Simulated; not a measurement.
All-electron atom: the bohrium ion Bh+ in [Rn] 5f13 6d4 7s2 7p1 (not the ground configuration). Calculated with a radial shooting solver on a logarithmic mesh with Libxc functionals: Dirac Kohn-Sham, LDA (Slater exchange, Perdew-Wang correlation), spin-unpolarised, spherical densities, finite nucleus; open shells fill j = l - 1/2 first; Fermi nuclear charge, rms radius 5.97 fm (estimated from 0.836 A^(1/3) + 0.57 fm).

Normalised radial functions P(r) = r R(r) (large component), r in bohr:

r	6p1/2	5f7/2	7p3/2
0.001715	0.0483	0.0000	0.0020
0.002362	0.0628	0.0000	0.0035
0.003253	0.0821	0.0000	0.0060
0.004515	0.1080	0.0000	0.0102
0.006218	0.1400	0.0001	0.0167
0.008563	0.1775	0.0002	0.0263
0.01189	0.2152	0.0007	0.0394
0.01637	0.2367	0.0021	0.0539
0.02273	0.2159	0.0064	0.0646
0.0313	0.1215	0.0183	0.0605
0.0431	-0.0563	0.0487	0.0299
0.05983	-0.2593	0.1201	-0.0296
0.08239	-0.3103	0.2549	-0.0826
0.1135	-0.0630	0.4564	-0.0688
0.1575	0.3472	0.6485	0.0368
0.2169	0.3780	0.6236	0.1208
0.3011	-0.2036	0.1882	0.0326
0.4147	-0.6332	-0.5370	-0.1439
0.5711	-0.1238	-1.1132	-0.1248
0.7927	0.8341	-1.1681	0.1323
1.092	1.1253	-0.8106	0.2795
1.515	0.7109	-0.3878	0.0897
2.087	0.2512	-0.1309	-0.2867
2.874	0.0474	-0.0288	-0.5572
3.99	0.0038	-0.0034	-0.5473
5.494	0.0001	-0.0002	-0.3283
7.566	0.0000	0.0000	-0.1162
10.5	0.0000	0.0000	-0.0206

6p1/2: eigenvalue -81.310 eV, 4 radial nodes at r = 0.0394, 0.119, 0.274, 0.595 bohr, <r> = 1.13 bohr, 90 % of the charge inside 1.61 bohr. 5f7/2: eigenvalue -51.272 eV, 1 radial node at r = 0.329 bohr, <r> = 0.829 bohr, 90 % of the charge inside 1.27 bohr. 7p3/2 (empty): eigenvalue -7.443 eV, 5 radial nodes at r = 0.0515, 0.143, 0.319, 0.680, 1.64 bohr, <r> = 3.84 bohr, 90 % of the charge inside 5.59 bohr.

Run time: the calculation behind this took 0.27 s (wall time) on one thread (processor not recorded).
